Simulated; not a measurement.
Values are calculated unless marked as measured or tabulated.
All-electron atom: the copper ion Cu3+ in [Ar] 3d8.

Level of theory: non-relativistic Kohn-Sham, r2SCAN, spin-polarised, spherical densities, point nucleus; open shells are filled with parallel spins first; meta-GGA in the generalised Kohn-Sham scheme (a radial shooting solver on a logarithmic mesh with Libxc functionals).

Energy parts (Ry):
| part | energy |
|---|---|
| total | -3276.07163 |
| kinetic | 3273.86723 |
| electron-nucleus | -7754.98166 |
| Hartree | 1336.83357 |
| exchange-correlation | -131.79077 |

Orbitals (lengths in bohr, moments of r in powers of bohr; r(90%) holds 90 % of the orbital's charge):
orbital  occ.  eigenvalue (Ry)  r(90%)   <1/r>
1s down     1        -648.2715  0.0942   28.51
1s up       1        -648.2710  0.0942   28.51
2s up       1        -80.73177   0.369   6.206
2s down     1        -80.60348   0.368   6.212
2p up       3        -71.06052   0.339   6.153
2p down     3        -70.96546   0.339   6.158
3s up       1        -11.93902    1.07   1.981
3s down     1        -11.70659    1.07   1.973
3p up       3         -8.87475    1.13   1.856
3p down     3         -8.64235    1.14   1.846
3d up       5         -3.73584    1.42   1.544
3d down     3         -3.51016    1.46   1.523
4s up       0         -2.44224    3.04  0.6325
4s down     0         -2.38266    3.09  0.6187
4p up       0         -1.83122    3.55  0.5390
4p down     0         -1.79105    3.61  0.5267

The highest occupied level is 3d down at -47.758 eV. The electron density at the nucleus is 1.663e+04 e/bohr^3. Summed over all electrons, <r^2> = 12.80 bohr^2, which gives a Langevin (diamagnetic) susceptibility term of -10.1 x 10^-6 cm^3/mol. For comparison, the ionisation energy in NIST's Atomic Spectra Database is 57.38 eV (semi-empirical). In exact Kohn-Sham theory the highest level is minus the ionisation energy, but local and semilocal functionals leave it too shallow, through self-interaction and a potential that decays too fast; potentials with the right tail come closer.

Cost: the calculation behind this needed 0.15 s of wall time on one thread (processor not recorded).
